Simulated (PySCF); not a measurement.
Members of one family of related compounds. Computed, not measured: TDDFT PBE0/def2-SVPD, vertical, gas phase, core orbitals frozen in the response in PySCF 2.14.0, density-fitted response routines. Geometries: GFN2-xTB; one conformer of each isolated species. Triplets are in the Tamm–Dancoff approximation. 'Strongest' means the level of largest summed f among the lowest 8 singlets; it needn't be the same kind of state in each.

Question: Rank by computed lowest singlet excitation energy, highest first.
A. `NC[SiH2]N[SiH3]`
B. `[SiH3]N[SiH2]C(Cl)(Cl)Cl`
C. `NC(=O)[SiH2]N[SiH3]`
D. `[SiH3]N[SiH2]N[SiH3]`

Answer: D (6.06 eV), A (5.92 eV), B (5.75 eV), C (4.93 eV).

| SMILES | S1 (eV) | gap (eV) | strongest (eV) | first f ≥ 0.01 (nm) | f (S1) | HOMO (eV) | S1 mainly |
| --- | --- | --- | --- | --- | --- | --- | --- |
| [SiH3]N[SiH2]N[SiH3] | 6.06 | 7.37 | 7.34 | 190 | 0.000 | -7.44 | H→L (85%) |
| NC[SiH2]N[SiH3] | 5.92 | 7.19 | 7.10 | 193 | 0.008 | -7.00 | H→L (79%) |
| [SiH3]N[SiH2]C(Cl)(Cl)Cl | 5.75 | 6.90 | 6.14 | 202 | 0.001 | -7.81 | H→L (82%) |
| NC(=O)[SiH2]N[SiH3] | 4.93 | 6.97 | 6.97 | 202 | 0.002 | -7.30 | H→L (97%) |

H and L stand for HOMO and LUMO.

- `[SiH3]N[SiH2]N[SiH3]`: Löwdin shares by element: HOMO nitrogen 50%, silicon 14% or more, hydrogen 8% or more (atoms not listed hold the other 29%); LUMO silicon 45%, hydrogen 7% or more (atoms not listed hold the other 48%).
- `NC[SiH2]N[SiH3]`: Löwdin shares by element: HOMO nitrogen 59%, carbon 10%, silicon 6% or more (atoms not listed hold the other 25%); LUMO silicon 41%, nitrogen 8% or more, hydrogen 7% or more (atoms not listed hold the other 43%).
- `[SiH3]N[SiH2]C(Cl)(Cl)Cl`: Löwdin shares by element: HOMO nitrogen 55%, silicon 20%, hydrogen 7% or more (atoms not listed hold the other 18%); LUMO chlorine 59%, carbon 19% (atoms not listed hold the other 22%).
- `NC(=O)[SiH2]N[SiH3]`: S1 has the pattern of n→π* at C=O.

Run times: 4 timed runs behind this (TDDFT PBE0/def2-SVPD; inputs of 13 to 15 atoms) took 44 to 88 s of wall time each, on one thread of Arm Neoverse N1. The hosts were shared with other jobs.
